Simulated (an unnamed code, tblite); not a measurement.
Removing an electron: Sn(SH)Me3 (C₃H₁₀SSn). Total charge 0; singlet. Geometry: PBE-D4/def2-SVP. The unnamed code, gas phase; energy differences of separate SCF runs; the oxidised species was run as a doublet alone.

Cartesian coordinates in Å:
```
Sn 0.059 -0.211 -0.130
S 1.190 -2.115 -1.217
H 2.417 -1.759 -0.742
C 0.257 -0.406 2.025
H -0.343 0.377 2.529
H 1.317 -0.296 2.323
H -0.104 -1.404 2.338
C -2.006 -0.395 -0.764
H -2.593 0.462 -0.380
H -2.439 -1.334 -0.370
H -2.061 -0.406 -1.869
C 0.960 1.633 -0.843
H 0.937 1.652 -1.949
H 2.011 1.700 -0.503
H 0.398 2.503 -0.448
```

In the def2 sets Sn takes a core potential; there is no spin–orbit coupling. The xTB rows come from tblite. Correlated methods freeze 12 core orbitals; core or outer-core shells of Sn are correlated, in sets that lack core-valence functions.

```
               level  −HOMO (eV)  vertical IE (eV)  −LUMO (eV)  HOMO–LUMO gap (eV)
            GFN1-xTB       10.88             13.95        6.81                4.07
            GFN2-xTB        9.90             12.97        6.81                3.09
         HF/def2-SVP           –              7.94           –                   –
    PBE-D4/def2-TZVP        5.59              8.48        0.90                4.69
r2SCANh-D4/def2-TZVP        6.31              8.67        0.26                6.04
   PBE0-D4/def2-TZVP        6.80              8.74       -0.01                6.81
        MP2/def2-SVP           –              8.68           –                   –
       CCSD/def2-SVP           –              8.55           –                   –
    CCSD(T)/def2-SVP           –              8.55           –                   –
```

Relaxing the oxidised species (PBE-D4/def2-SVP) changes its energy by -0.14 eV at PBE-D4/def2-TZVP, so the adiabatic ionisation energy to this nearest minimum is 8.33 eV. At PBE0-D4/def2-TZVP it is 8.61 eV.   Raw xTB energy differences between charge states are shifted by several eV; the methods need an empirical correction for them.

Timing: 13 timed runs behind this (inputs of 15 atoms), on 1 to 2 threads of AMD EPYC 7R13, plus one NVIDIA H100 GPU for 2 of the runs. Among them: r2SCANh-D4/def2-TZVP single point in the unnamed code (2 runs), 10 to 25 s each on 2 threads. The times give a sense of scale. The hosts and some GPUs were shared, so the times are rough. The unnamed code was a development build.
